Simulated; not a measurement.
Tb, 65 electrons, occupied as [Xe] 4f9 6s1 6d1 (not the ground configuration).

Calculated with a radial shooting solver on a logarithmic mesh with Libxc functionals: scalar-relativistic Kohn-Sham, SCAN, spin-polarised, spherical densities, finite nucleus; open shells are filled with parallel spins first (spin-orbit coupling, left out, can overturn this in heavy ions); meta-GGA in the generalised Kohn-Sham scheme; Fermi nuclear charge, rms radius 5.06 fm.

Energy parts (eV):
total: -318641.60
kinetic: 342920.56
electron-nucleus: -778450.79
Hartree: 123885.81
exchange-correlation: -6997.18

Orbitals (lengths in bohr, moments of r in powers of bohr; r(90%) holds 90 % of the orbital's charge):
orbital,occ.,eigenvalue (eV),<r>,r(90%),<1/r>
1s up,1,-51930.88,0.02151,0.0389,73.09
1s down,1,-51930.86,0.02151,0.0389,73.09
2s up,1,-8633.598,0.09145,0.142,16.99
2s down,1,-8633.501,0.09145,0.142,16.99
2p up,3,-7667.938,0.08088,0.132,15.81
2p down,3,-7667.866,0.08088,0.132,15.81
3s up,1,-1927.936,0.2391,0.351,6.250
3s down,1,-1925.693,0.2389,0.350,6.256
3p up,3,-1628.008,0.2380,0.356,5.858
3p down,3,-1625.690,0.2378,0.356,5.865
3d up,5,-1237.260,0.2167,0.337,5.550
3d down,5,-1235.372,0.2165,0.337,5.555
4s up,1,-390.6347,0.5412,0.776,2.624
4s down,1,-385.5071,0.5416,0.777,2.621
4p up,3,-291.3977,0.5732,0.833,2.411
4p down,3,-286.2691,0.5738,0.834,2.407
4d up,5,-154.9736,0.6234,0.937,2.124
4d down,5,-149.7402,0.6252,0.941,2.119
5s up,1,-52.4984,1.320,1.91,1.003
5s down,1,-51.2645,1.343,1.94,0.9808
5p up,3,-29.3439,1.569,2.32,0.8324
5p down,3,-28.3309,1.578,2.32,0.8227
4f up,7,-8.3283,0.8813,1.53,1.525
6s up,1,-6.7761,3.738,5.47,0.3384
4f down,2,-3.4006,0.9482,1.70,1.471
6d up,1,-0.6974,11.67,17.0,0.1072

The highest occupied level is 6d up at -0.697 eV. The density falls to 0.001 e/bohr^3 at r = 4.45 bohr.

Empty levels of this run are not shown, since the potential may be unsettled where no density lies.

The calculation behind this took 0.55 s on one thread (processor not recorded).
